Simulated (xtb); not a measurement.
xtb input:

```bash
xtb mol.xyz --gfn 2 --ohess tight --chrg -1 --uhf 0
```
mol.xyz:
```
9

C     -0.21663997     0.76689205    -0.10780895
C     -1.36467438    -0.29024795    -0.04205250
S     -0.22773250    -1.50409430    -0.84169738
C      0.91337554    -0.30539937    -0.02384763
H     -0.18921514     1.47013144     0.72835549
H     -0.22386769     1.32698580    -1.01888809
H     -1.61851278    -0.58657248     0.98400615
H      1.81529984    -0.04992990    -0.63190088
H      1.19630370    -0.64328422     0.99414301
```

Question: Predict the final energy.

Answer: -12.32270 Eh (GFN2-xTB).

It need not be the lowest isomer of its formula. Whether it binds its extra electron was not tested at this geometry.
